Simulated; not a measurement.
Cs XXV, configuration [Ar] 3d10 4s2 4p1. Calculated with a radial shooting solver on a logarithmic mesh with Libxc functionals: Dirac Kohn-Sham, OLYP, spin-unpolarised, spherical densities, point nucleus; open shells fill j = l - 1/2 first.

Spin-orbit splittings of the eigenvalues, e(l+1/2) - e(l-1/2), with zeta = 2 splitting/(2l+1) and mean radii in bohr:

\begin{tabular}{lrrrrr}
shell & occ. & splitting (eV) & zeta (eV) & <r> j=l-1/2 & <r> j=l+1/2 \\ \hline
2p & 6 & 353.4 & 235.6 & 0.09386 & 0.09972 \\
3p & 6 & 70.05 & 46.70 & 0.2839 & 0.2950 \\
3d & 10 & 15.18 & 6.073 & 0.2643 & 0.2678 \\
4p & 1 & 20.06 & 13.37 & 0.6222 & 0.6390 \\
4d & 0 & 4.196 & 1.678 & 0.6424 & 0.6472 \\
4f & 0 & 0.8767 & 0.2505 & 0.6274 & 0.6291 \\
5p & 0 & 8.274 & 5.516 & 1.099 & 1.119 \\
\end{tabular}

Cost: the run behind this took 0.1 s of wall time on one thread (processor not recorded).
